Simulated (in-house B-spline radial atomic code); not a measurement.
Orbital energies and mean radii along the 81-electron series, configuration 1s2 2s2 2p6 3s2 3p6 3d10 4s2 4p6 4d10 4f14 5s2 5p6 5d10 6s2 6p1/2(1). The effective charge is n√(-2ε), a non-relativistic measure. Computed with a radial B-spline atomic code at the basis-set limit: Dirac-Hartree-Fock, jj configuration that fills j = l - 1/2 first, finite nuclei.

```json
{"ion": "Ac8+", "Z": "89", "energy of 6s1/2 (Eh)": "-4.82", "mean radius of 6s1/2 (bohr)": "1.5014", "energy of 5d3/2 (Eh)": "-6.9314", "mean radius of 5d3/2 (bohr)": "0.92916", "energy of 5p1/2 (Eh)": "-11.959", "mean radius of 5p1/2 (bohr)": "0.75156", "energy of 4f5/2 (Eh)": "-15.915", "mean radius of 4f5/2 (bohr)": "0.37496", "effective charge of 6s1/2": "18.629"}
{"ion": "Th9+", "Z": "90", "energy of 6s1/2 (Eh)": "-5.5602", "mean radius of 6s1/2 (bohr)": "1.4392", "energy of 5d3/2 (Eh)": "-7.9331", "mean radius of 5d3/2 (bohr)": "0.89808", "energy of 5p1/2 (Eh)": "-13.244", "mean radius of 5p1/2 (bohr)": "0.73162", "energy of 4f5/2 (Eh)": "-17.609", "mean radius of 4f5/2 (bohr)": "0.3665", "effective charge of 6s1/2": "20.008"}
{"ion": "Pa10+", "Z": "91", "energy of 6s1/2 (Eh)": "-6.3399", "mean radius of 6s1/2 (bohr)": "1.3828", "energy of 5d3/2 (Eh)": "-8.9835", "mean radius of 5d3/2 (bohr)": "0.8694", "energy of 5p1/2 (Eh)": "-14.588", "mean radius of 5p1/2 (bohr)": "0.71263", "energy of 4f5/2 (Eh)": "-19.374", "mean radius of 4f5/2 (bohr)": "0.35844", "effective charge of 6s1/2": "21.365"}
{"ion": "U11+", "Z": "92", "energy of 6s1/2 (Eh)": "-7.1584", "mean radius of 6s1/2 (bohr)": "1.3314", "energy of 5d3/2 (Eh)": "-10.082", "mean radius of 5d3/2 (bohr)": "0.8428", "energy of 5p1/2 (Eh)": "-15.99", "mean radius of 5p1/2 (bohr)": "0.69452", "energy of 4f5/2 (Eh)": "-21.209", "mean radius of 4f5/2 (bohr)": "0.35075", "effective charge of 6s1/2": "22.703"}
{"ion": "Np12+", "Z": "93", "energy of 6s1/2 (Eh)": "-8.0161", "mean radius of 6s1/2 (bohr)": "1.2842", "energy of 5d3/2 (Eh)": "-11.227", "mean radius of 5d3/2 (bohr)": "0.81804", "energy of 5p1/2 (Eh)": "-17.451", "mean radius of 5p1/2 (bohr)": "0.67723", "energy of 4f5/2 (Eh)": "-23.112", "mean radius of 4f5/2 (bohr)": "0.34341", "effective charge of 6s1/2": "24.024"}
{"ion": "Pu13+", "Z": "94", "energy of 6s1/2 (Eh)": "-8.9121", "mean radius of 6s1/2 (bohr)": "1.2406", "energy of 5d3/2 (Eh)": "-12.42", "mean radius of 5d3/2 (bohr)": "0.79489", "energy of 5p1/2 (Eh)": "-18.97", "mean radius of 5p1/2 (bohr)": "0.66071", "energy of 4f5/2 (Eh)": "-25.084", "mean radius of 4f5/2 (bohr)": "0.33639", "effective charge of 6s1/2": "25.331"}
{"ion": "Am14+", "Z": "95", "energy of 6s1/2 (Eh)": "-9.8471", "mean radius of 6s1/2 (bohr)": "1.2002", "energy of 5d3/2 (Eh)": "-13.658", "mean radius of 5d3/2 (bohr)": "0.77319", "energy of 5p1/2 (Eh)": "-20.549", "mean radius of 5p1/2 (bohr)": "0.64489", "energy of 4f5/2 (Eh)": "-27.124", "mean radius of 4f5/2 (bohr)": "0.32966", "effective charge of 6s1/2": "26.627"}
```

(1) How does the screening of 6s1/2 change?

## Answers

(1) Z less the effective charge goes from 70.37 at Z = 89 to 68.37 at Z = 95; as the effective charge is taken from the energy by the non-relativistic formula, relativistic binding enters this too.

Cost: 7 timed runs behind this took 1.1 to 1.6 s of wall time each (median 1.5 s), on one thread (processor not recorded).
